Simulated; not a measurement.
The mendelevium ion Md3+, 98 electrons, occupied as [Rn] 5f12.

All-electron calculation, Dirac Kohn-Sham, Wu-Cohen GGA, spin-unpolarised, spherical densities, point nucleus; open shells are shared between the two j in proportion to 2j + 1. Program: a radial shooting solver on a logarithmic mesh with Libxc functionals.

Energy parts (eV):
| part | energy |
|---|---|
| total | -975642.96 |
| kinetic | 1275637.01 |
| electron-nucleus | -2591580.30 |
| Hartree | 355803.51 |
| exchange-correlation | -15503.18 |

Orbitals (lengths in bohr, moments of r in powers of bohr; r(max) is where P^2 peaks):
\begin{tabular}{lrrrrr}
orbital & occ. & eigenvalue (eV) & <r^2> & r(max) & small-component weight \\ \hline
1s1/2 & 2 & -146262.0 & 0.0001977 & 0.006740 & 1.60e-01 \\
2s1/2 & 2 & -28358.40 & 0.002868 & 0.04172 & 3.84e-02 \\
2p1/2 & 2 & -27408.14 & 0.001932 & 0.02889 & 3.86e-02 \\
2p3/2 & 4 & -21237.71 & 0.003089 & 0.03909 & 3.11e-02 \\
3s1/2 & 2 & -7383.817 & 0.01867 & 0.1186 & 1.33e-02 \\
3p1/2 & 2 & -6955.333 & 0.01662 & 0.1092 & 1.33e-02 \\
3p3/2 & 4 & -5498.809 & 0.02264 & 0.1292 & 1.11e-02 \\
3d3/2 & 4 & -4853.136 & 0.01678 & 0.09855 & 1.10e-02 \\
3d5/2 & 6 & -4576.182 & 0.01835 & 0.1037 & 1.05e-02 \\
4s1/2 & 2 & -1999.752 & 0.08503 & 0.2629 & 5.02e-03 \\
4p1/2 & 2 & -1802.236 & 0.08390 & 0.2582 & 4.91e-03 \\
4p3/2 & 4 & -1405.015 & 0.1095 & 0.2959 & 4.07e-03 \\
4d3/2 & 4 & -1101.521 & 0.1063 & 0.2824 & 3.85e-03 \\
4d5/2 & 6 & -1031.601 & 0.1140 & 0.2927 & 3.66e-03 \\
4f5/2 & 6 & -631.6240 & 0.1025 & 0.2437 & 3.31e-03 \\
4f7/2 & 8 & -612.0851 & 0.1060 & 0.2481 & 3.23e-03 \\
5s1/2 & 2 & -484.2235 & 0.3455 & 0.5336 & 1.76e-03 \\
5p1/2 & 2 & -402.5485 & 0.3679 & 0.5443 & 1.65e-03 \\
5p3/2 & 4 & -298.5760 & 0.4806 & 0.6190 & 1.33e-03 \\
5d3/2 & 4 & -181.1215 & 0.5774 & 0.6535 & 1.11e-03 \\
5d5/2 & 6 & -165.8115 & 0.6233 & 0.6767 & 1.03e-03 \\
5f5/2 & 5.14286 & -36.7266 & 1.257 & 0.7929 & 5.78e-04 \\
5f7/2 & 6.85714 & -34.4554 & 1.341 & 0.8096 & 5.49e-04 \\
6s1/2 & 2 & -91.4906 & 1.653 & 1.114 & 4.32e-04 \\
6p1/2 & 2 & -66.8161 & 2.033 & 1.203 & 3.50e-04 \\
6p3/2 & 4 & -50.1105 & 2.866 & 1.416 & 2.45e-04 \\
\end{tabular}

The highest occupied level is 5f7/2 at -34.455 eV. The density falls to 0.001 e/bohr^3 at r = 3.29 bohr. For comparison, the ionisation energy in NIST's Atomic Spectra Database is 40.0 eV (semi-empirical). In exact Kohn-Sham theory the highest level is minus the ionisation energy, but local and semilocal functionals leave it too shallow, through self-interaction and a potential that decays too fast; potentials with the right tail come closer.

Beside tabulated values, note that spin-unpolarised runs miss the spin-polarisation part of the exchange energy of open shells.

Timing: the calculation behind this needed 0.26 s of wall time on one thread (processor not recorded).
